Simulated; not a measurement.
Match the barriers

Saddle point of CH₅Cl₃Si, closed shell (SiHCl₃ ([Cl][SiH]([Cl])[Cl]) + CH₄ → CH₄Cl₂Si ([CH3][SiH]([Cl])[Cl]) + HCl; bonds formed: Si1–C7, Cl2–H6; bonds broken: Si1–Cl2, H6–C7), PBE0-D4/def2-TZVP structure:

```
atom    x (Å)    y (Å)    z (Å)
 Si1  -0.3131   0.3093  -0.8968
 Cl2   2.0035   1.0970  -0.6152
 Cl3   0.3107  -1.0147  -2.3035
 Cl4  -2.3206  -0.2842  -0.7037
  H5  -0.5479   1.7351  -1.1163
  H6   0.9113   0.2311   0.4157
  C7   0.0418  -0.3877   1.0685
  H8  -0.7414   0.1738   1.5711
  H9   0.9065  -0.4509   1.7470
 H10  -0.2508  -1.4089   0.8332
```

Computed with an electronic-structure code (basis: def2-TZVPP, with def2-QZVPP for the basis limit); correlated methods freeze the cores. Extrapolation: Hartree–Fock as exp(−7.88 √X), correlation as X^−2.97. Four methods, as single points on the PBE0-D4 structures, gave these electronic barriers from the start structure: 203.3, 261.5, 282.2, 367.5 kJ/mol.

Question: The methods were, in alphabetical order, HF, MP2, r2SCAN-D4, SPW92. Which gave which? (Judge from chemistry; the calculation decides.)

Answer: By the calculation: SPW92 203.3; r2SCAN-D4 261.5; MP2 282.2; HF 367.5 kJ/mol. For comparison, CCSD(T) at an estimated basis limit (MP2 extrapolated from triple and quadruple zeta, plus CCSD(T) − MP2 in triple zeta) gives 283.7 kJ/mol.

T1 diagnostic: at most 0.010.

Labels in which every atom is bracketed show which atoms are joined, not bond orders.

For scale, one of the runs: CCSD(T)/def2-TZVPP, 269 basis functions, launched by `dft run in.yaml --threads 8 --pin off --events-out ev --progress --plain --max-ram 19148MiB`. The run took 100 s on 8 CPU threads of an Arm Neoverse V2 (shared host), with 6.3 GiB of host memory at its peak.
